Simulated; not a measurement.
`C[O][Ga]([F])[GaH2]`. The species carries charge 0 and has multiplicity 1. The geometry is a stationary point of PBE0-D4/def2-TZVP. It is one conformer, not always the lowest.

```xyz
10

C     0.736    1.671   -0.596
O    -0.026    1.475    0.563
Ga   -0.676   -0.109    1.053
F    -1.569    0.064    2.559
Ga   -0.480   -2.304   -0.041
H     1.725    2.062   -0.335
H     0.889    0.752   -1.184
H     0.245    2.400   -1.250
H    -1.558   -2.756   -1.086
H     0.714   -3.254    0.319
```

What is the dipole moment at B3LYP/def2-TZVPP? (An estimate is asked.)

The program gave: 3.66 D, with components (1.35, -1.88, -2.84) D in this frame, pointing from negative to positive charge.

And with PBE, r2SCAN, ωB97M-V? (Estimate.)

Computed: PBE 3.44 D, r2SCAN 3.53 D, ωB97M-V 3.64 D.

Give the Mulliken charges with B3LYP, ωB97M-V, PBE in def2-TZVPP. (An estimate is asked.)

The calculation gave: 
| atom | B3LYP | ωB97M-V | PBE |
| --- | --- | --- | --- |
| C1 | -0.08 | -0.14 | -0.10 |
| O2 | -0.38 | -0.38 | -0.30 |
| Ga3 | 0.58 | 0.55 | 0.48 |
| F4 | -0.39 | -0.38 | -0.34 |
| Ga5 | 0.11 | 0.10 | 0.08 |
| H6 | 0.10 | 0.11 | 0.10 |
| H7 | 0.05 | 0.06 | 0.05 |
| H8 | 0.10 | 0.11 | 0.10 |
| H9 | -0.04 | -0.02 | -0.03 |
| H10 | -0.04 | -0.02 | -0.03 |

B3LYP here is the variant with VWN-RPA as its local correlation; programs differ in this.

Wall-clock times of runs on this molecule (10 atoms): PBE0-D4/def2-TZVPP single point, 7.5 s on 2 threads; B97M-V/def2-TZVPP single point, 17 s on 2 threads; PBE0-D4/def2-TZVP relaxation, 49 s on one NVIDIA H100 GPU, with 2 threads; PBE0-D4/def2-TZVP vibrational analysis, 83 s on one NVIDIA H100 GPU, with 2 threads. The processor was AMD EPYC 7R13. The hosts and some GPUs were shared, so the times are rough. The program was a development build.
